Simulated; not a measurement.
Task: Species: Pu67+. Configuration: [Ar] 3d9. Method: Dirac Kohn-Sham, relativistic LDA (MacDonald-Vosko exchange, VWN5 correlation), spin-unpolarised, spherical densities, finite nucleus; open shells fill j = l - 1/2 first; Fermi nuclear charge, rms radius 5.8948 fm; computed with a radial shooting solver on a logarithmic mesh with Libxc functionals. Some entries of the table are withheld. Estimate them.

| orbital | occ. | eigenvalue (hartree) | <r^2> (bohr^2) | r(max) (bohr) |
|---|---|---|---|---|
| 1s1/2 | 2 | -4611.749 | 0.0002490 | 0.007867 |
| 2s1/2 | 2 | -1001.698 | 0.003629 | (1) |
| 2p1/2 | 2 | -974.7514 | 0.002483 | (2) |
| 2p3/2 | 4 | -819.5606 | 0.003625 | (3) |
| 3s1/2 | 2 | -366.3800 | 0.02243 | 0.1315 |
| 3p1/2 | 2 | -354.5477 | 0.01996 | 0.1212 |
| 3p3/2 | 4 | -316.3400 | 0.02526 | 0.1384 |
| 3d3/2 | 4 | -298.4376 | 0.01861 | 0.1055 |
| 3d5/2 | 5 | -290.5180 | 0.01999 | 0.1101 |

Result: 
(1) 2s1/2 r(max) (bohr): 0.04716
(2) 2p1/2 r(max) (bohr): 0.03343
(3) 2p3/2 r(max) (bohr): 0.04254

Time and hardware: the calculation behind this took 0.06 s of wall time on one thread (processor not recorded).
